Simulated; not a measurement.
Input:

```yaml
crystal:
  periodic: [false, false, false]
  atoms:
    - { symbol: B, position_ang: [0.0, 0.0, 0.0] }
    - { symbol: H, position_ang: [0.0, 0.0, 1.44] }
    - { symbol: Cl, position_ang: [1.6108, 0.0, -0.93] }
    - { symbol: "N", position_ang: [-1.3423, 0.0, -0.775] }
    - { symbol: H, position_ang: [-2.0112, -0.8164, -0.6764] }
    - { symbol: H, position_ang: [-1.5914, 0.8164, -1.4036] }
    - { symbol: O, position_ang: [0.0, 0.0, 2.75] }
    - { symbol: H, position_ang: [-0.5144, -0.8011, 3.0871] }
magnetization:
  spin_polarized: true
  initial_magnetization: 1
basis:
  gaussian: { orbitals: "6-31G*" }
hamiltonian:
  xc: hf
relax:
  f_tol: 0.15
  max_steps: 25
  restrain:
    - { distance: [1, 6], at: 2.21, k: 30.0 }
    - { distance: [0, 1], at: 1.19, k: 30.0 }
```

Launched with:

```bash
$ dft run input.yaml --threads 1 --pin off --max-ram 2048MiB --backend cpu --events-out ev --progress --plain --runs-dir out
```

Hardware: 1 thread of Arm Neoverse V2, on a shared host.

Roughly how long does this run take, and how much memory?

23 s, with a peak of 0.17 GiB, for 11 ionic steps.
